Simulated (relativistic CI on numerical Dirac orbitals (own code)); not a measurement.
# Radial parameters of Pa XXXI

Method of calculation: Dirac-Coulomb-Breit CI, KLI orbitals optimised for each configuration, a model potential for QED, unscaled Slater integrals (own radial code, finite nucleus).

Slater integrals F^k, G^k are unscaled and averaged over j, outside the closed core [Kr] 4d10; ζ comes from projecting the Hamiltonian with its Breit term on Σ l·s of the shell.

- 4f¹⁴5p: ζ(5p) = 363830 cm⁻¹; <r>(5p) = 0.6687, <r^2>(5p) = 0.5002 (bohr units).
- 4f¹³5s²: ζ(4f) = 24151 cm⁻¹; <r>(4f) = 0.3443, <r^2>(4f) = 0.137 (bohr units).
- 4f¹⁴5d: ζ(5d) = 40556 cm⁻¹; <r>(5d) = 0.7219, <r^2>(5d) = 0.5859 (bohr units).

Averages of the first 10 configurations, taken without configuration mixing, which lowers the lowest level and can move excited configurations by several eV; other configurations of the list can lie among them:

```json
{"Configuration": "4f¹⁴5s", "Parity": "even", "States": "2", "Average energy above the lowest level (eV)": "0.2"}
{"Configuration": "4f¹⁴5p", "Parity": "odd", "States": "6", "Average energy above the lowest level (eV)": "111.6"}
{"Configuration": "4f¹³5s²", "Parity": "odd", "States": "14", "Average energy above the lowest level (eV)": "143.5"}
{"Configuration": "4f¹⁴5d", "Parity": "even", "States": "10", "Average energy above the lowest level (eV)": "245.2"}
{"Configuration": "4f¹²5s5p²", "Parity": "even", "States": "2730", "Average energy above the lowest level (eV)": "515.0"}
{"Configuration": "4f¹⁴5f", "Parity": "odd", "States": "14", "Average energy above the lowest level (eV)": "377.6"}
{"Configuration": "4f¹³5s5p", "Parity": "even", "States": "168", "Average energy above the lowest level (eV)": "251.5"}
{"Configuration": "4f¹³5p²", "Parity": "odd", "States": "210", "Average energy above the lowest level (eV)": "366.5"}
{"Configuration": "4f¹²5s²5p", "Parity": "odd", "States": "546", "Average energy above the lowest level (eV)": "403.4"}
{"Configuration": "4f¹⁴5g", "Parity": "even", "States": "18", "Average energy above the lowest level (eV)": "490.0"}
```

The run behind this took 2.5 s of wall time on one thread (processor not recorded).
